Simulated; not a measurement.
One change: `FC[SiH](F)[AlH2]` becomes `F[SiH](F)[AlH2]`.

PBE0-D4/def2-TZVP geometries, multiplicity 1. Each molecule was computed in one conformer, which needn't be the lowest.

```
                                          property  `FC[SiH](F)[AlH2]`
             LUMO energy (ωB97M-V/def2-TZVPP) / eV               -0.82
               HOMO energy (B3LYP/def2-TZVPP) / eV               -7.46
                 LUMO energy (PBE/def2-TZVPP) / eV               -3.19
  size of the dipole moment (B3LYP/def2-TZVPP) / D                2.48
               LUMO energy (B3LYP/def2-TZVPP) / eV               -2.65
size of the dipole moment (ωB97M-V/def2-TZVPP) / D                2.50
```

(1) What does the change do to each property? (Estimate.)

Answers

(1) The program gave:
```
                                          property  `F[SiH](F)[AlH2]`  shift
             LUMO energy (ωB97M-V/def2-TZVPP) / eV              -0.85  -0.03
               HOMO energy (B3LYP/def2-TZVPP) / eV              -7.66  -0.20
                 LUMO energy (PBE/def2-TZVPP) / eV              -3.29  -0.10
  size of the dipole moment (B3LYP/def2-TZVPP) / D               1.84  -0.64
               LUMO energy (B3LYP/def2-TZVPP) / eV              -2.72  -0.07
size of the dipole moment (ωB97M-V/def2-TZVPP) / D               1.85  -0.65
```

With PBE0 the HOMO falls by 0.19 eV and the LUMO falls by 0.06 eV, so the gap widens by about 0.13 eV. PBE moves the HOMO by -0.19 eV and ωB97M-V by -0.19 eV. The zero-point energy changes by -70.5 kJ/mol with -9 modes. Dipoles are sizes alone; their direction can turn.

B3LYP here is the variant with VWN-RPA as its local correlation; programs differ in this.

Wall-clock times of runs on species here (7 to 10 atoms): PBE0-D4/def2-TZVPP single point (2 runs), 2.8 to 7.5 s each; B97M-V/def2-TZVPP single point (2 runs), 3.6 to 15 s each; wB97M-V/def2-TZVPP single point (2 runs), 11 to 22 s each; PBE0-D4/def2-TZVP vibrational analysis (2 runs), 66 s to 3.3 min each; PBE0-D4/def2-TZVP relaxation (2 runs), 37 s to 4.6 min each. They ran on 2 to 4 threads of Arm Neoverse V2 or Intel Xeon at 2.5 GHz (where recorded). Some hosts were shared, and the program was a development build.
